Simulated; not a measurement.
Computed with an electronic-structure code on PBE0-D4/def2-TZVP structures; ΔE is electronic, products minus reactants. CBS: MP2 limit from def2 TZ/QZ plus the TZ coupled-cluster correction, frozen cores. This one scheme is used for every species. Functionals use def2-TZVPP. Elements past krypton have def2 core potentials. For Nb outer-core shells are correlated without core-valence functions, which leaves a few kJ/mol of doubt a bond.

Reaction (formal exchange of groups at the Nb–Cl bond): `[F][Nb](=[S])([Cl])[Cl]` + CH₄ → `[CH3][Nb]([F])(=[S])[Cl]` + HCl

```
        level  ΔE (kJ/mol)
   r2SCANh-D4        172.4
        BHLYP        170.6
HF/def2-TZVPP        167.7
HF/def2-QZVPP        168.8
```

Q: What does CCSD(T)/CBS give? (An estimate is asked.)

A: Computed: +164.2 kJ/mol. The listed levels differ from it by 8.2, 6.4, 3.5, 4.6 kJ/mol.

Q: What do rigid-rotor, harmonic-oscillator terms from PBE0-D4/def2-TZVP frequencies (298.15 K, 1 bar) make of the CCSD(T)/CBS value? (An estimate is asked.)

A: Computed: ΔZPE = -11.9 kJ/mol, ΔH = +153.4 kJ/mol, ΔS = 11 J/(mol·K), ΔG = +150.2 kJ/mol.

Largest T1 diagnostic among the species: 0.023, so the coupled-cluster value is less sure than usual.

At CCSD(T), def2-SVP lies +8.3 kJ/mol from the extrapolated value and def2-TZVPP −0.7 kJ/mol. From BLYP to BHLYP (50 % exact exchange), in def2-TZVPP and without D4, ΔE moves by −3.8 kJ/mol.

CCSD(T)/CBS has its own doubt, a few kJ/mol and more with outer-core shells, so smaller differences from it don't rank the levels.

Wall-clock times of runs on species here (2 to 8 atoms): CCSD(T)/def2-SVP single point (4 runs), 0.1 to 11 s each on 2 to 4 threads; CCSD(T)/def2-QZVPP single point (2 runs), 0.95 to 4.8 s each on 2 threads; MP2/def2-QZVPP single point (2 runs), 13 to 19 s each on 4 threads; PBE0-D4/def2-TZVP vibrational analysis (4 runs), 1.5 s to 2.2 min each on 2 to 4 threads. The processor was Arm Neoverse V1 (where recorded). Some hosts were shared, and the program was a development build.
